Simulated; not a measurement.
Two isomers of C3H8AlBO: A = `C=C([BH][AlH2])OC`, B = `[CH3][AlH][C]1(O)BC1`.

Program: an electronic-structure code. Geometries: PBE0-D4/def2-TZVP. ΔE: electronic, gas phase. CBS: MP2 limit from def2 TZ/QZ plus the TZ coupled-cluster correction, frozen cores. Functionals use def2-TZVPP. B3LYP here is the variant with VWN-RPA as its local correlation; programs differ in this. Each species was taken in one conformer, which may not be the lowest.

Task: Which is lower in electronic energy at CCSD(T)/CBS, and by how much? (An estimate is asked.)

Result: The calculation gave: B, by 47.8 kJ/mol.

Task: Give E(B) − E(A) in kJ/mol with CCSD(T)/def2-TZVPP, r2SCAN-D4, PBE-D4, HF/def2-TZVPP, B3LYP, MP2/def2-TZVPP, B2PLYP. (An estimate is asked.)

Result: Computed: CCSD(T)/def2-TZVPP -39.8, r2SCAN-D4 -59.2, PBE-D4 -54.3, HF/def2-TZVPP 2.0, B3LYP -31.0, MP2/def2-TZVPP -60.8, B2PLYP -39.0. The order is the other way round with HF/def2-TZVPP.

Largest T1 diagnostic: 0.014.

From PBE to PBE0 (25 % exact exchange), in def2-TZVPP and without D4, E(B) − E(A) moves by −3.1 kJ/mol. In def2-TZVPP, CCSD(T) changes the Hartree–Fock value by −41.8 kJ/mol (the triples alone add −2.4 kJ/mol) and MP2 changes it by −62.8 kJ/mol.

Wall times of runs on species here (14 atoms): PBE-D4/def2-TZVPP single point (2 runs), 3.1 to 3.9 s each; CCSD(T)/def2-TZVPP single point (2 runs), 9.4 to 21 min each. They ran on 4 threads of Arm Neoverse V2 or Intel Xeon Platinum 8488C. The hosts were shared with other jobs. The program was a development build.
